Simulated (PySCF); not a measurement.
Ga2(mu-F)2(F)4 (F₆Ga₂), SMILES [F][Ga]([F])[F].[F][Ga]([F])[F] (of the two monomers; the molecule is their bridged dimer), neutral, multiplicity 1.

Coordinates come from a B3LYP-D3(BJ)/def2-SVP optimisation. The isomer is the one that the SMILES or the coordinates give; other isomers of the formula were not compared.

Level of theory: B3LYP/def2-TZVP in PySCF.

Symmetry labels are those of the subgroup D2h that the program uses (full group D2h).

List the valence orbital energies around the gap with their symmetry. (An estimate is asked for; the answer gives what the named calculation found.)


```csv
orbital,symmetry,energy (eV)
HOMO−7,B3u,-12.02
HOMO−6,B2g,-11.83
HOMO−5,Ag,-11.83
HOMO−4,B1u,-11.73
HOMO−3,Au,-11.67
HOMO−2,B1g,-11.65
HOMO−1,B2u,-11.59
HOMO,B3g,-11.58
LUMO,Ag,-3.03
LUMO+1,B1u,-1.68
LUMO+2,B3u,-0.59
LUMO+3,B2g,0.76
```
